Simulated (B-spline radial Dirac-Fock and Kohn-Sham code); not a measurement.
## Bh 6s: cross section and angular parameters

System: the free bohrium atom in the configuration [Rn] 5f14 6d5 7s2 (predicted ground configuration); threshold 103.3 eV (orbital energy of the model). Calculated with a B-spline atomic structure program, using Dirac-Hartree-Slater photoionisation with a Latter tail; cross sections with all multipoles, angular parameters from the dipole term and its interference with E2.

The run's input, task.json:

```json
{"items": [{
  "Z": 107,
  "q": 0,
  "cfg": [[1, 0, 2], [2, 0, 2], [2, 1, 6], [3, 0, 2], [3, 1, 6], [3, 2, 10], [4, 0, 2], [4, 1, 6], [4, 2, 10], [4, 3, 14], [5, 0, 2], [5, 1, 6], [5, 2, 10], [5, 3, 14], [6, 0, 2], [6, 1, 6], [6, 2, 5], [7, 0, 2]],
  "A": 270,
  "rrms": 5.9733,
  "do": "xps",
  "hv": [56.4, 60.2, 80, 94.0, 100, 113.0, 247.0, 263.0, 280.0, 300, 353.0, 397.0, 400, 733.0, 987.0, 1140.0, 1480.0, 2440.0, 2984.4, 3730.0, 6000, 6290.0, 6800.0, 7820.0, 7970.0, 8080.0, 9100.0, 9251.7, 12000]
}]}
```

Command: `python xray2_run.py task.json out`

For linearly polarised light dσ/dΩ = σ/(4π) [1 + β P₂(cos θ) + (δ + γ cos²θ) sin θ cos φ], with θ from the polarisation vector and φ the angle between the beam and the projection of the electron momentum on the plane normal to the polarisation.

| hν (eV) | σ (kb) | β | γ |
| --- | --- | --- | --- |
| 113 | 295 | -0.068 | 0.246 |
| 247 | 44.8 | -0.695 | -0.066 |
| 263 | 40.0 | -0.661 | -0.067 |
| 280 | 35.8 | -0.617 | -0.064 |
| 300 | 31.9 | -0.560 | -0.054 |
| 353 | 24.6 | -0.399 | -0.009 |
| 397 | 20.5 | -0.278 | 0.036 |
| 400 | 20.3 | -0.270 | 0.039 |
| 733 | 8.56 | 0.366 | 0.355 |
| 987 | 5.61 | 0.626 | 0.524 |
| 1140 | 4.56 | 0.736 | 0.600 |
| 1480 | 3.12 | 0.910 | 0.722 |
| 2440 | 1.46 | 1.162 | 0.852 |
| 2984.4 | 1.07 | 1.244 | 0.860 |
| 3730 | ? | ? | ? |
| 6000 | 0.342 | 1.455 | 0.660 |
| 6290 | 0.315 | 1.466 | 0.633 |
| 6800 | 0.276 | 1.483 | 0.585 |
| 7820 | 0.217 | 1.512 | 0.492 |
| 7970 | 0.211 | 1.516 | 0.478 |
| 8080 | 0.206 | 1.519 | 0.469 |
| 9100 | 0.168 | 1.542 | 0.382 |
| 9251.7 | 0.163 | 1.545 | 0.370 |
| 12000 | 0.103 | 1.589 | 0.170 |

**Question.** Give the values at 3730 eV.

**Answer.** σ = 0.749 kb, β = 1.324, γ = 0.839.
